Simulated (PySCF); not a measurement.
Input of a response calculation (the driver script's job line, then coordinates in Å):

```
{"job": {"kind": "uv", "xc": "PBE0", "basis": "def2-SVPD", "nstates": 6, "ntriplets": 2}, "charge": 0, "multiplicity": 1}
C      2.872999    -0.589412     0.136749
O      1.661212    -0.128367    -0.375802
Si     0.312059     0.200117     0.424558
O     -0.517322     1.344302    -0.386721
C     -1.833704     0.952490    -0.630873
C     -2.065739    -0.431547     0.021314
O     -0.822417    -0.977978     0.340886
H      3.653802    -0.356071    -0.587488
H      2.833618    -1.669333     0.294038
H      3.102490    -0.105824     1.087695
H      0.530913     0.599121     1.809341
H     -2.511749     1.699330    -0.208866
H     -1.983320     0.907359    -1.713749
H     -2.585116    -1.114093    -0.654712
H     -2.652141    -0.322104     0.939682
```

Its output, with some lines taken out ([cut]) and without the SCF cycles:

```
converged SCF energy = -633.5611210550

Static polarisability (au): isotropic 66.449, principal 59.155 59.692 80.501

Singlet excitations
state   eV       nm        f      main configurations
  1   7.2913    170.0   0.00024   H->L 0.56, H->L+1 0.40
[cut]
[cut]
[cut]
  5   8.0700    153.6   0.01796   H-1->L+1 0.43, H-1->L 0.18, H-2->L 0.13
  6   8.1554    152.0   0.00526   H->L+3 0.36, H-1->L 0.13, H-1->L+1 0.13

[cut]
```

Computed, not measured: TDDFT PBE0/def2-SVPD, vertical, gas phase, core orbitals frozen in the response (PySCF). Isolated species at its GFN2-xTB geometry (one conformer only).

Problem. Restore the lines that were cut, in order.

Solution. 
```
  2   7.5372    164.5   0.00638   H->L+1 0.53, H->L 0.31
  3   7.8675    157.6   0.00429   H->L+2 0.78, H->L+3 0.11
  4   8.0434    154.1   0.00315   H-1->L 0.39, H->L+3 0.23, H-2->L+1 0.10
Triplet excitations (Tamm-Dancoff, eV): 7.1126 7.3461
```

Problem. How much of the mean polarisability do the listed states account for?

Solution. The sum over states Σ f/ΔE² (ΔE in hartree) gives 0.44 au, under 1% of the total; the rest comes from higher roots of the same response equations.

Problem. What is the gap between the lowest singlet and the lowest triplet?

Solution. 7.2913 − 7.1126 = 0.1787 eV (full response against Tamm–Dancoff).

Problem. Give the energy of state 3 in hartree, cm⁻¹ and kJ/mol.

Solution. 0.28913 hartree, 63456 cm⁻¹, 759.1 kJ/mol.

Problem. Which species is it?

Solution. `CO[SiH]1OCCO1` (C3H8O3Si), point group C1.

H and L stand for HOMO and LUMO.

Time and hardware: a run of the TDDFT PBE0/def2-SVPD calculation behind this (15 atoms in its input) took 30 s (wall time) on one thread of Intel Xeon at 2.6 GHz, with a peak memory of 0.88 GiB. The host was shared with other jobs.
